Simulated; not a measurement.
Values are calculated unless marked as measured or tabulated.
Species: Xe4+. Configuration: [Kr] 4d10 5s2 5p2 (the NIST ground configuration).

Code: a radial shooting solver on a logarithmic mesh with Libxc functionals. Model: scalar-relativistic Kohn-Sham, B86b exchange with PBE correlation, spin-polarised, spherical densities, point nucleus; open shells are filled with parallel spins first (spin-orbit coupling, left out, can overturn this in heavy ions).

Energy parts (Ry):
total: -14888.28936
kinetic: 15657.80636
electron-nucleus: -35862.25479
Hartree: 5687.99827
exchange-correlation: -371.83921

Orbitals (lengths in bohr, moments of r in powers of bohr; <r^-3> diverges for s and p1/2; r(90%) holds 90 % of the orbital's charge):
orbital	occ.	eigenvalue (Ry)	r(90%)	<1/r>	<r^-3>	<r>
1s up	1	-2530.225	0.0480	58.12	-	0.02665
1s down	1	-2530.217	0.0480	58.12	-	0.02665
2s up	1	-396.7297	0.177	13.33	-	0.1146
2s down	1	-396.7262	0.177	13.33	-	0.1146
2p up	3	-356.3294	0.163	12.73	6171	0.1003
2p down	3	-356.3230	0.163	12.73	6171	0.1003
3s up	1	-83.92145	0.450	4.793	-	0.3063
3s down	1	-83.91489	0.450	4.793	-	0.3063
3p up	3	-70.87411	0.456	4.553	1191	0.3043
3p down	3	-70.86657	0.456	4.553	1191	0.3043
3d up	5	-51.53217	0.441	4.312	164.0	0.2808
3d down	5	-51.52496	0.440	4.312	164.0	0.2808
4s up	1	-17.96886	1.03	1.953	-	0.7160
4s down	1	-17.95232	1.03	1.953	-	0.7159
4p up	3	-13.83337	1.11	1.793	238.6	0.7637
4p down	3	-13.81566	1.11	1.794	238.7	0.7631
4d up	5	-7.79984	1.32	1.520	25.51	0.8714
4d down	5	-7.77260	1.31	1.524	25.65	0.8677
5s up	1	-4.60669	2.43	0.7658	-	1.711
5s down	1	-4.45600	2.43	0.7717	-	1.704
5p up	2	-3.58463	2.77	0.6697	36.31	1.935
5p down	0	-3.42621	2.79	0.6702	36.59	1.939

The highest occupied level is 5p up at -48.771 eV. The density falls to 0.001 e/bohr^3 at r = 3.42 bohr. Summed over all electrons, <r^2> = 30.72 bohr^2, which gives a Langevin (diamagnetic) susceptibility term of -24.3 x 10^-6 cm^3/mol. Spin moment in Bohr magnetons: 2.

Time and hardware: the calculation behind this needed 0.22 s of wall time on one thread (processor not recorded).
